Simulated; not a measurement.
`B[SiH2][SiH2]CF` + `CC(C)(C)O` → `BC(C)(C)C` + `O[SiH2][SiH2]CF`  (formal exchange of groups at a B–Si bond)

Calculated with an electronic-structure code (gas phase, PBE0-D4/def2-TZVP geometries, no zero-point term in ΔE). CBS: MP2 limit from def2 TZ/QZ plus the TZ coupled-cluster correction, frozen cores. Functionals use def2-TZVPP. Each species was taken in one conformer, which may not be the lowest. Close contacts that the SMILES don't draw, and that count in the energies: F···B 1.84 Å in `B[SiH2][SiH2]CF`.

`B[SiH2][SiH2]CF`:

Z-matrix (Å, degrees):
```
Si
Si 1 2.344
B 1 2.020 2 96.3
H 1 1.489 2 109.4 3 122.6
H 1 1.490 2 109.0 3 -119.1
C 2 1.915 1 97.7 3 3.2
H 2 1.488 1 118.1 3 116.5
H 2 1.488 1 116.1 3 -111.8
H 3 1.199 1 115.8 2 -87.0
H 3 1.195 1 120.6 2 120.1
F 6 1.443 2 107.7 1 -28.8
H 6 1.091 2 112.7 1 87.1
H 6 1.090 2 116.2 1 -145.3
```

`CC(C)(C)O`:

```xyz
15

C    -1.260    0.654    0.247
C     0.056    0.054   -0.230
C     1.235    0.787    0.384
C     0.118   -1.433    0.094
O     0.190    0.245   -1.637
H    -1.309    1.712   -0.019
H    -2.109    0.144   -0.219
H    -1.369    0.561    1.330
H     1.200    1.845    0.119
H     2.173    0.371    0.010
H     1.222    0.698    1.472
H     0.061   -1.607    1.171
H     1.050   -1.862   -0.280
H    -0.717   -1.965   -0.373
H    -0.542   -0.204   -2.070
```

`BC(C)(C)C`:

Z-matrix (Å, degrees):
```
C
C 1 1.551
C 1 1.525 2 109.0
B 1 1.555 2 97.5 3 -119.5
C 1 1.525 2 109.0 3 120.9
H 2 1.094 1 112.4 3 57.9
H 2 1.096 1 108.5 3 -60.7
H 2 1.094 1 112.4 3 -179.3
H 3 1.094 1 111.2 2 -178.9
H 3 1.093 1 111.5 2 -58.7
H 3 1.096 1 110.9 2 61.6
H 4 1.199 1 120.4 2 86.7
H 4 1.199 1 120.4 2 -86.9
H 5 1.093 1 111.2 2 178.8
H 5 1.096 1 110.9 2 -61.7
H 5 1.093 1 111.4 2 58.6
```

`O[SiH2][SiH2]CF`:

Cartesian coordinates in Å:
```
O 2.696 -0.398 -0.975
Si 1.071 -0.704 -0.935
Si -0.049 0.685 0.595
C -1.925 0.372 0.540
F -2.193 -0.981 0.725
H 3.202 -0.587 -0.184
H 0.582 -0.435 -2.311
H 0.796 -2.130 -0.598
H 0.166 2.124 0.268
H 0.447 0.449 1.981
H -2.345 0.673 -0.426
H -2.449 0.932 1.321
```

CCSD(T)/CBS gives -1.34 eV.

(1) Another level gave -1.28 eV. Which?
A. PBE-D4/def2-TZVPP
B. MP2/def2-TZVPP
C. r2SCAN/def2-TZVPP
D. ωB97M-V/def2-TZVPP

Largest T1 diagnostic among the species: 0.014.

Answers

(1) D. ωB97M-V -1.28, MP2/def2-TZVPP -1.44, PBE-D4 -1.11, r2SCAN -1.21 eV.

From PBE to PBE0 (25 % exact exchange), in def2-TZVPP and without D4, ΔE moves by −0.09 eV. The D4 term adds +0.05 eV with B3LYP and +0.02 eV with PBE0; it sums over pairs of atoms, weighted by their polarisabilities, and B3LYP, whose exchange is more repulsive, gets the larger term.

B3LYP here is the variant with VWN-RPA as its local correlation; programs differ in this.

CCSD(T)/CBS has its own doubt, a few kJ/mol and more with outer-core shells, so smaller differences from it don't rank the levels.

Wall-clock times of runs on species here (12 to 16 atoms): PBE-D4/def2-TZVPP single point (4 runs), 2.8 to 4.4 s each; PBE0-D4/def2-TZVPP single point (4 runs), 3.4 to 6 s each; B97M-V/def2-TZVPP single point (2 runs), 13 s each; PBE0-D4/def2-TZVP relaxation (4 runs), 26 to 54 s each; PBE0-D4/def2-TZVP vibrational analysis, 4.4 min; CCSD(T)/def2-TZVPP single point (4 runs), 3.2 to 18 min each. They ran on 4 threads of Arm Neoverse V1 or Arm Neoverse V2. The hosts were shared with other jobs. The program was a development build.
